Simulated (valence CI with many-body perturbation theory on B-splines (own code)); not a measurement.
# Sg¹⁰¹⁺: E2, E3, M2 decay

Computed by valence CI with perturbative core correlation (CI+MBPT): three valence electrons over a frozen Dirac-Fock core [He], a basis of 11 s, 11 p, 10 d, 8 f, 5 g, 2 h functions for each j, with the one-electron correlation potential Σ1 (screened to all orders), the two-electron term Σ2, the three-electron term Σ3, Breit, model QED; selected single and double excitations, second order for the rest, scaled by the run's own slope (own B-spline code, finite nucleus).

The last digits are not significant, and no measured levels were compared; by estimate large intervals hold to a few tenths of a per cent, small ones and those within an open d or f shell to about a per cent.

Lines 51 to 100 of 114 in falling wavelength, among levels below 41175 eV, chosen from the decays that carry over 1 % of a level's rate. Wavelengths and rates use the calculated energies. Electric multipoles are in the length gauge with retardation, E1 and E2 with the static RPA response of the core. S is in atomic units (e²a₀⁴ for E2 and M2, e²a₀⁶ for E3), for M1 in squared Bohr magnetons. Weak lines are less certain than strong ones. Lines between different terms over intervals too small for the method are left out, as are lines whose strength nearly cancels. The highest levels of a list are the least certain.

Levels are named by their leading jj configuration (3d3/2^4 stands for four electrons in 3d with j = 3/2), which in mixed levels can hold well under half, so a name can repeat and another be missing. Letters in brackets count levels of one name in rising energy.

```tsv
λ vac (nm)	Upper	Lower	Type	A (s⁻¹)	S (a.u.)
0.04214	(2p1/2 2p3/2 3d3/2) J=5/2 [a]	(2s 2p1/2 2p3/2) J=1/2	E2	3.68e+13	2.62e-06
0.04213	(2s 2p1/2 3d3/2) J=3/2 [a]	(2s^2 2p1/2) J=1/2	E2	3.51e+13	1.67e-06
0.04211	(2p1/2 2p3/2 3d3/2) J=7/2	(2s 2p1/2 2p3/2) J=3/2 [b]	E2	7.40e+13	7.00e-06
0.04208	(2s 2p1/2 3d3/2) J=5/2	(2s^2 2p1/2) J=1/2	E2	1.05e+14	7.40e-06
0.04206	(2p1/2^2 3d3/2) J=3/2	(2s 2p1/2^2) J=1/2	E2	1.38e+14	6.48e-06
0.04204	(2s 2p3/2 3d3/2) J=7/2	(2s^2 2p3/2) J=3/2	E2	1.00e+14	9.40e-06
0.04193	(2p1/2 2p3/2 3d3/2) J=5/2 [a]	(2s 2p1/2 2p3/2) J=5/2	E2	4.23e+13	2.94e-06
0.04192	(2p1/2 2p3/2 3d3/2) J=7/2	(2s 2p1/2 2p3/2) J=5/2	E2	5.40e+13	4.99e-06
0.04188	(2p1/2 2p3/2 3d3/2) J=5/2 [a]	(2s 2p1/2 2p3/2) J=3/2 [a]	E2	5.20e+13	3.59e-06
0.04188	(2p1/2 2p3/2 3d3/2) J=3/2 [b]	(2s 2p1/2 2p3/2) J=5/2	E2	1.15e+14	5.29e-06
0.04187	(2p1/2 2p3/2 3d3/2) J=3/2 [a]	(2s 2p1/2 2p3/2) J=3/2 [a]	E2	1.00e+14	4.61e-06
0.04186	(2s 2p3/2 3d5/2) J=9/2	(2s 2p1/2 2p3/2) J=5/2	M2	1.17e+12	1.35e-07
0.04186	(2s 2p3/2 3d5/2) J=9/2	(2s 2p1/2 2p3/2) J=5/2	E3	1.67e+11	1.19e-08
0.04186	(2p1/2 2p3/2 3d3/2) J=7/2	(2s 2p1/2 2p3/2) J=3/2 [a]	E2	1.13e+13	1.03e-06
0.04185	(2p1/2 2p3/2 3d3/2) J=1/2 [a]	(2s 2p1/2 2p3/2) J=3/2 [a]	E2	1.25e+14	2.86e-06
0.04185	(2p1/2 2p3/2 3d3/2) J=1/2 [b]	(2s 2p1/2 2p3/2) J=5/2	E2	1.34e+14	3.07e-06
0.04181	(2s 2p3/2 3d5/2) J=9/2	(2s 2p1/2 2p3/2) J=3/2 [a]	E3	3.55e+11	2.52e-08
0.04180	(2s 2p3/2 3d3/2) J=1/2 [b]	(2s^2 2p3/2) J=3/2	E2	9.96e+13	2.27e-06
0.04135	(2p1/2 2p3/2 3d5/2) J=3/2 [a]	(2s 2p1/2 2p3/2) J=1/2	E2	5.99e+13	2.59e-06
0.04134	(2p1/2 2p3/2 3d5/2) J=5/2 [a]	(2s 2p1/2 2p3/2) J=3/2 [b]	E2	6.15e+13	3.98e-06
0.04129	(2s 2p1/2 3d5/2) J=5/2 [b]	(2s^2 2p1/2) J=1/2	E2	1.43e+14	9.18e-06
0.04128	(2p1/2^2 3d5/2) J=5/2	(2s 2p1/2^2) J=1/2	E2	1.38e+14	8.86e-06
0.04127	(2s 2p1/2 3d5/2) J=3/2	(2s^2 2p1/2) J=1/2	E2	1.66e+14	7.12e-06
0.04127	(2s 2p3/2 3d5/2) J=5/2 [a]	(2s^2 2p3/2) J=3/2	E2	8.61e+13	5.52e-06
0.04127	(2p1/2 2p3/2 3d5/2) J=1/2	(2s 2p1/2 2p3/2) J=3/2 [b]	E2	1.19e+14	2.55e-06
0.04124	(2s 2p3/2 3d5/2) J=3/2 [a]	(2s^2 2p3/2) J=3/2	E2	1.68e+14	7.16e-06
0.04120	(2s 2p3/2 3d5/2) J=1/2	(2s^2 2p3/2) J=3/2	E2	1.71e+14	3.62e-06
0.04119	(2p1/2 2p3/2 3d5/2) J=7/2 [a]	(2s 2p1/2 2p3/2) J=5/2	E2	9.74e+12	8.24e-07
0.04117	(2p1/2 2p3/2 3d5/2) J=9/2	(2s 2p1/2 2p3/2) J=5/2	E2	1.43e+14	1.51e-05
0.04114	(2p1/2 2p3/2 3d5/2) J=7/2 [a]	(2s 2p1/2 2p3/2) J=3/2 [a]	E2	1.30e+14	1.09e-05
0.04109	(2s 2p3/2 3d5/2) J=7/2 [b]	(2s^2 2p3/2) J=3/2	E2	1.04e+14	8.66e-06
0.03964	(2p1/2^2 5f5/2) J=5/2	(2p1/2^2 2p3/2) J=3/2	E2	9.86e+12	5.17e-07
0.03962	(2s 2p1/2 5f7/2) J=7/2 [a]	(2s 2p1/2 2p3/2) J=3/2 [b]	E2	1.18e+13	8.25e-07
0.03960	(2s^2 5p3/2) J=3/2	(2s^2 2p3/2) J=3/2	E2	2.49e+12	8.66e-08
0.03957	(2s 2p1/2 5f7/2) J=5/2	(2s 2p1/2 2p3/2) J=1/2	E2	2.84e+13	1.48e-06
0.03956	(2p1/2^2 5f7/2) J=7/2	(2p1/2^2 2p3/2) J=3/2	E2	4.14e+13	2.86e-06
0.03956	(2s 2p1/2 5f7/2) J=7/2 [b]	(2s 2p1/2 2p3/2) J=3/2 [b]	E2	2.39e+13	1.65e-06
0.03956	(2s 2p1/2 5f7/2) J=5/2	(2s 2p1/2 2p3/2) J=3/2 [b]	E2	9.20e+12	4.78e-07
0.03942	(2s^2 5f5/2) J=5/2	(2s^2 2p3/2) J=3/2	E2	9.69e+12	4.94e-07
0.03939	(2s 2p1/2 5f7/2) J=7/2 [a]	(2s 2p1/2 2p3/2) J=3/2 [a]	E2	2.91e+13	1.97e-06
0.03939	(2s 2p1/2 5f7/2) J=9/2	(2s 2p1/2 2p3/2) J=5/2	E2	4.01e+13	3.39e-06
0.03939	(2s 2p1/2 5f7/2) J=7/2 [b]	(2s 2p1/2 2p3/2) J=5/2	E2	9.01e+12	6.10e-07
0.03935	(2s^2 5f7/2) J=7/2	(2s^2 2p3/2) J=3/2	E2	4.04e+13	2.72e-06
0.03934	(2s 2p1/2 5f7/2) J=7/2 [b]	(2s 2p1/2 2p3/2) J=3/2 [a]	E2	8.34e+12	5.62e-07
0.03424	(2s 2p1/2 4p3/2) J=5/2	(2s 2p1/2^2) J=1/2	E2	6.76e+12	1.71e-07
0.03410	(2s^2 4p3/2) J=3/2	(2s^2 2p1/2) J=1/2	E2	8.28e+12	1.36e-07
0.03402	(2s 2p1/2 4f5/2) J=5/2 [a]	(2s 2p1/2^2) J=1/2	E2	2.45e+13	5.98e-07
0.03398	(2s 2p1/2 4f5/2) J=5/2 [b]	(2s 2p1/2^2) J=1/2	E2	3.27e+13	7.94e-07
0.03398	(2s 2p1/2 4f5/2) J=3/2	(2s 2p1/2^2) J=1/2	E2	5.68e+13	9.19e-07
0.03384	(2s^2 4f5/2) J=5/2	(2s^2 2p1/2) J=1/2	E2	4.49e+13	1.07e-06
```

Timing: the run behind this took 1.8 min (wall time) on one thread of Intel Xeon Platinum 8259CL (Skylake/Cascade Lake). The host was shared with other jobs, which can slow a run.
